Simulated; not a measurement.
Results at the PBE0-D4/def2-TZVP geometry: HOMO energy (PBE0/def2-TZVPP) -7.56 eV; HOMO energy (PBE/def2-TZVPP) -6.10 eV; size of the dipole moment (B3LYP/def2-TZVPP) 3.12 D.

Each molecule was computed in one conformer, which needn't be the lowest.

Which molecule gave them?
A. `B1OC[Te]1`
B. `O=C1C[SiH]1[SiH3]`
C. `BC(CF)N=C`
D. `O=CC([SiH3])=S`

C. The others give `O=C1C[SiH]1[SiH3]`: -6.35, -5.16, 2.89; `O=CC([SiH3])=S`: -7.03, -5.77, 1.00; `B1OC[Te]1`: -6.56, -5.57, 1.04.

B3LYP here is the variant with VWN-RPA as its local correlation; programs differ in this.

Wall times of runs on species here: PBE0-D4/def2-TZVP vibrational analysis (3 runs), 89 s to 3.3 min each. They ran on 2 to 4 threads of Arm Neoverse V2 (where recorded). Some shared hosts; development build.
